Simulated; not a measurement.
Species: neutral lawrencium. Configuration: [Rn] 5f14 7s2 6f1 (not the ground configuration). All-electron calculation, scalar-relativistic Kohn-Sham, MS2 meta-GGA, spin-unpolarised, spherical densities, finite nucleus; meta-GGA in the generalised Kohn-Sham scheme; Fermi nuclear charge, rms radius 5.95 fm (estimated from 0.836 A^(1/3) + 0.57 fm). Program: a radial shooting solver on a logarithmic mesh with Libxc functionals.

Local quantities along the radius. ELF = 1/(1 + alpha^2) is the electron localisation function; alpha = (tau - tau_W)/tau_unif compares the Pauli kinetic energy density with that of the uniform gas; 4 pi r^2 rho is in e/bohr; s = |grad rho|/(2 (3 pi^2)^(1/3) rho^(4/3)) is the reduced gradient; -r V(r) is the screened charge that the Kohn-Sham potential presents (atomic units). tau is taken from the large components.

r (bohr),ELF,alpha,4 pi r^2 rho,s,-r V(r)
0.00102,1.000,0.01947,42.00,0.9445,102.2
0.001226,1.000,0.02216,51.40,0.8755,102.1
0.001473,0.999,0.02563,62.30,0.8188,101.9
0.001771,0.999,0.03023,74.68,0.7736,101.6
0.002129,0.999,0.03646,88.34,0.7392,101.4
0.002559,0.998,0.04512,102.9,0.7152,101.0
0.003076,0.997,0.05757,117.6,0.7011,100.6
0.003727,0.994,0.07705,132.1,0.6970,100.2
0.00448,0.989,0.1061,143.8,0.7028,99.61
0.005385,0.977,0.1526,152.0,0.7177,98.99
0.006472,0.950,0.2298,155.4,0.7393,98.26
0.00778,0.885,0.3602,153.6,0.7617,97.37
0.009352,0.751,0.5760,147.4,0.7708,96.05
0.01124,0.553,0.8985,139.4,0.7426,94.86
0.01351,0.389,1.253,133.9,0.6488,93.55
0.01624,0.335,1.410,135.9,0.4955,91.92
0.01952,0.399,1.227,148.6,0.3515,90.08
0.02347,0.552,0.9013,170.8,0.2854,88.03
0.02821,0.694,0.6641,194.9,0.3002,85.81
0.0339,0.750,0.5768,209.1,0.3628,83.13
0.04075,0.702,0.6513,204.7,0.4389,79.99
0.04899,0.535,0.9320,185.1,0.4776,76.61
0.05888,0.368,1.310,167.7,0.4025,73.00
0.07078,0.383,1.270,170.8,0.2482,69.00
0.08508,0.562,0.8821,192.6,0.1978,64.75
0.1023,0.693,0.6650,206.4,0.2742,60.32
0.1229,0.645,0.7418,188.1,0.3918,55.26
0.1478,0.419,1.177,151.1,0.4239,50.28
0.179,0.338,1.400,134.7,0.2427,44.88
0.2152,0.549,0.9065,149.1,0.1601,39.74
0.2587,0.706,0.6455,154.1,0.2713,34.88
0.3109,0.647,0.7382,122.4,0.4462,29.75
0.3737,0.387,1.259,78.96,0.5378,25.30
0.4492,0.307,1.502,58.35,0.3355,21.07
0.54,0.542,0.9185,57.63,0.2265,17.22
0.6491,0.641,0.7478,54.53,0.3222,13.72
0.7802,0.561,0.8850,42.94,0.4295,10.50
0.9378,0.475,1.052,30.56,0.4818,7.989
1.127,0.476,1.049,21.36,0.5213,6.030
1.355,0.503,0.9944,14.24,0.6261,4.581
1.629,0.452,1.100,8.465,0.8144,3.542
1.958,0.306,1.504,4.453,1.040,2.773
2.353,0.187,2.088,2.282,1.162,2.213
2.829,0.215,1.909,1.305,1.143,1.879
3.4,0.463,1.077,0.7988,1.300,1.593
4.087,0.821,0.4671,0.4325,1.861,1.355
4.912,0.712,0.6362,0.1783,3.015,0.5050
5.905,0.020,6.990,0.05480,4.882,1.010
7.098,0.000,66.10,0.01841,4.092,0.8567
8.6,0.000,45.98,0.01951,0.4754,0.8568
10.34,0.002,23.06,0.03391,0.5142,0.7862
12.43,0.005,14.62,0.05470,0.05450,0.7929
14.94,0.009,10.75,0.07207,0.4333,0.7685
17.95,0.011,9.451,0.07277,0.9514,0.7283
21.58,0.009,10.51,0.05163,1.925,0.7499
25.94,0.003,17.82,0.01946,4.295,0.4810
31.18,0.000,45.54,0.003961,9.197,0.3028
37.48,0.000,170.2,0.0004560,22.34,0.1624

On this mesh the ELF has minima near r = 0.016, 0.059, 0.18, 0.45, 0.94, 2.4 bohr, which separate the shells, and maxima near 0.034 (0.75), 0.10 (0.69), 0.26 (0.71), 0.65 (0.64), 1.4 (0.50), 4.1 (0.82).

Timing: the calculation behind this took 0.18 s of wall time on one thread of Arm Neoverse V2. The host was shared, so the time is rough.
